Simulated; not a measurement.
Consider the ligand exchange at the Si–N bond: `CN[SiH](C)N` + NH₃ → `C[SiH](N)N` + CH₃NH₂.

Gas-phase electronic energies from the program, PBE0-D4/def2-TZVP geometries. CCSD(T)/CBS adds triple-zeta CCSD(T) − MP2 to the extrapolated MP2 energy (def2 sets, frozen cores). This one scheme is used for every species. DFT in def2-TZVPP. Each species was taken in one conformer, which may not be the lowest.

| level | ΔE (eV) |
| --- | --- |
| PBE | 0.00 |
| CCSD(T)/def2-TZVPP | 0.04 |
| MP2/def2-QZVPP | 0.05 |
| MP2/CBS(def2) | 0.05 |

What does CCSD(T)/CBS give? (Estimate.)

Computed: +0.04 eV. The listed levels differ from it by -0.04, 0.00, 0.01, 0.01 eV.

Largest T1 diagnostic among the species: 0.010.

The D4 term adds +0.06 eV with B3LYP and +0.04 eV with PBE0; it sums over pairs of atoms, weighted by their polarisabilities, and B3LYP, whose exchange is more repulsive, gets the larger term. In def2-TZVPP, CCSD(T) changes the Hartree–Fock value by +0.09 eV (the triples alone add +0.01 eV) and MP2 changes it by +0.10 eV.

B3LYP here is the variant with VWN-RPA as its local correlation; programs differ in this.

CCSD(T)/CBS has its own doubt, a few kJ/mol and more with outer-core shells, so smaller differences from it don't rank the levels.

Wall-clock times of runs on species here (4 to 15 atoms): PBE0-D4/def2-TZVPP single point (4 runs), 0.46 to 3.7 s each; CCSD(T)/def2-TZVPP single point (4 runs), 1.6 s to 14 min each. They ran on 2 to 4 threads of AMD EPYC 7R13 or Arm Neoverse V2 (where recorded). Some hosts were shared, and the program was a development build.
